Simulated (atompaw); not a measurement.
arsenic: PAW (atompaw) pseudisation with LDA (PW92), scalar-relativistic reference atom.

arsenic, PAW, made with atompaw 4.2.0.5 (LDA (PW92), scalar-relativistic). Core [Ar], reference 3d10 4s2 4p3. Waves: 4s (bound): rc 1.80 bohr; 4s channel at -0.6 Ry: rc 1.80 bohr; 4p (bound): rc 1.80 bohr; 4p channel at 3 Ry: rc 1.40 bohr; 3d (bound): rc 0.65 bohr; 3d channel at -2.55 Ry: rc 0.65 bohr. Local part: ultrasoft scheme with l = 3 at 0 Ry, radius 1.45 bohr. Core correction: smooth core density matched at 1.40 bohr. Augmentation charge: besselshape compensation charge, radius 1.65 bohr; PAW radius 1.80 bohr; waves and projectors: custom rrkj vanderbiltortho.

All-electron outer shells of the reference configuration (LDA (PW92), scalar-relativistic, ld1.x):

```
shell  level (eV)  outermost node (bohr)  outermost maximum (bohr)
   3s     -189.50                   0.25                      0.52
   3p     -133.42                   0.22                      0.52
   3d      -40.90                      –                      0.47
   4s      -14.70                   0.73                      1.61
   4p       -5.34                   0.78                      1.97
```

Calculated quality:

| Property | Result |
| --- | --- |
| Cutoffs needed | over 300 Ry and over 300 Ry (the cutoffs (Ry, on a coarse ladder) from which the occupation-weighted sum of valence levels, in a spherical-Bessel basis at the reference potential, stays within 10 and 1 mRy of its value at 400 Ry) |
| Ghost test | no extra level below or beside the all-electron valence levels (s, p, d, f tested) (spherical-Bessel basis up to 400 Ry, 20 bohr box) |
| Lowest eigenvalue of the overlap operator | 0.35 (s channel) |
| Overlap eigenvalues printed by atompaw (projector basis) | 0.168, 0.271, 0.381, 1.47e+03, 1.24e+04, 1.24e+04 |
| Share of each valence orbital outside the PAW sphere | 4s 51 %, 4p 74 %, 3d 1 % |

Generation and tests took about 13 s on one core of a shared server CPU.
